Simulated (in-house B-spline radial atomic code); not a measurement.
Configurations of Am⁸⁺, with energies counted from [Xe] 4f14 5d10 (5f5/2)3 6s2 (6p1/2)2 (6p3/2)2. Level of theory: Dirac-Hartree-Fock, average of each configuration as written, Fermi nucleus of rms radius 5.9048 fm; calculated with a B-spline radial code for spherical atoms. Energies include first-order Breit, QED and recoil terms.

Occupations are held fixed; configurations that lie above the ionisation limit could autoionise.

| configuration | E - E(ref) (eV) | highest orbital | its <r> (bohr) |
| --- | --- | --- | --- |
| [Xe] 4f14 5d10 (5f5/2)2 6s2 (6p1/2)1 (6p3/2)4 | 10.876 | 5f5/2 | 1.034 |
| [Xe] 4f14 5d10 (5f5/2)1 (5f7/2)2 6s2 (6p1/2)1 (6p3/2)3 | 19.151 | 5f7/2 | 1.065 |
| [Xe] 4f14 5d10 (5f5/2)1 (5f7/2)2 6s2 (6p3/2)4 | 35.265 | 5f7/2 | 1.063 |
| [Xe] 4f14 5d10 (5f7/2)2 6s2 (6p3/2)4 (7d3/2)1 | 101.71 | 7d3/2 | 3.278 |
| [Xe] 4f14 (5d3/2)4 (5d5/2)5 (5f5/2)2 (5f7/2)1 6s2 (6p1/2)2 (6p3/2)2 (9g7/2)1 | 220.73 | 9g7/2 | 11.29 |

(1) Order these further configurations by energy, lowest first.
A. [Xe] 4f14 5d10 (5f7/2)3 6s2 (6p3/2)4
B. [Xe] 4f14 5d10 (5f5/2)1 (5f7/2)1 6s2 (6p3/2)4 (7p1/2)1
C. [Xe] 4f14 5d10 (5f5/2)2 6s2 (6p1/2)2 (6p3/2)2 (6g7/2)1
D. [Xe] 4f14 5d10 (5f5/2)3 6s2 (6p3/2)4
E. [Xe] 4f14 5d10 (5f5/2)3 6s2 (6p1/2)2 (6p3/2)1 (7d5/2)1

Answers

(1) D (32.78 eV), A (35.507 eV), E (70.331 eV), B (83.676 eV), C (84.758 eV).

Timing: 11 timed runs behind this took 1.1 to 1.6 s of wall time each (median 1.2 s), on one thread (processor not recorded).
